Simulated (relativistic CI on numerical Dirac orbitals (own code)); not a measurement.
Calculated at this level of theory: Dirac-Coulomb-Breit CI, orbitals from a KLI potential per configuration, model QED (radiative potential, 1s self-energy scaled to tabulated hydrogen-like ionisation energies), unscaled Slater integrals (own radial code, finite nucleus).

Configurations in the expansion (outside the closed core [Ar] 3d10): 4s2 4p2, 4s 4p3, 4s2 4p 4d, 4p4, 4s2 4d2, 4s2 4p 4f, 4s 4p2 4d, 4s2 4f2, 4s 4p2 4f, 4p2 4d2, 4s2 4d 4f, 4p3 4d, 4s 4p 4d2, 4p2 4f2, 4p3 4f, 4s 4p 4d 4f, 4s 4p 4f2, 4p2 4d 4f, 4s2 4d 5s, 4s2 4p 5s, 4s2 4f 5s, 4s2 4p 5p, 4p3 5s, 4s 4p 4d 5s, 4s2 4p 5d, 4s 4p2 5s, 4s 4p 4f 5s, 4p2 4d 5s, 4s2 4p 5f, 4s 4p2 5p, 4s2 4p 5g, 4p2 4f 5s, 4s 4p2 5d, 4s2 5s2, 4s 4p2 5f, 4s2 4p 6s. Levels of other configurations are missing.

At this charge energies of transitions that change n are usually good to better than 1 %, and those within a shell (Δn = 0) to a few per cent.

Outline of the computed level scheme of Ac LVIII. Lowest level of each configuration: 4s2 4p2 3P_0 at 0.000 eV; 4s 4p3 3P°_2 at 391.636 eV; 4s2 4p 4d 3F°_2 at 461.262 eV; 4s 4p2 4d 3D_1 at 600.870 eV; 4s2 4p 4f 3G_3 at 751.763 eV; 4p4 3P_2 at 809.132 eV.

Some strong electric-dipole decays among the lowest 45 levels: 4s2 4p 4d 3D°_1 → 4s2 4p2 3P_0 (6.7e+12 s⁻¹); 4s 4p2 4d 3D_2 → 4s 4p3 3P°_2 (5.1e+12 s⁻¹); 4s2 4p 4d 3P°_0 → 4s2 4p2 3P_1 (4.8e+12 s⁻¹); 4s2 4p 4d 3P°_1 → 4s2 4p2 3P_1 (4.4e+12 s⁻¹); 4s2 4p 4d 3F°_3 → 4s2 4p2 1D_2 (4.1e+12 s⁻¹); 4s 4p2 4d 3D_3 → 4s 4p3 3P°_2 (3.9e+12 s⁻¹); 4s2 4p 4d 3D°_2 → 4s2 4p2 1D_2 (3.5e+12 s⁻¹); 4s 4p2 4d 3P_1 → 4s 4p3 3P°_2 (3.1e+12 s⁻¹).

LS names give the leading component of a level, which can be under half, so a name can repeat, a term be missing and a line seem to break the LS rules.

Cost: the calculation behind this took 3 s on one thread (processor not recorded).
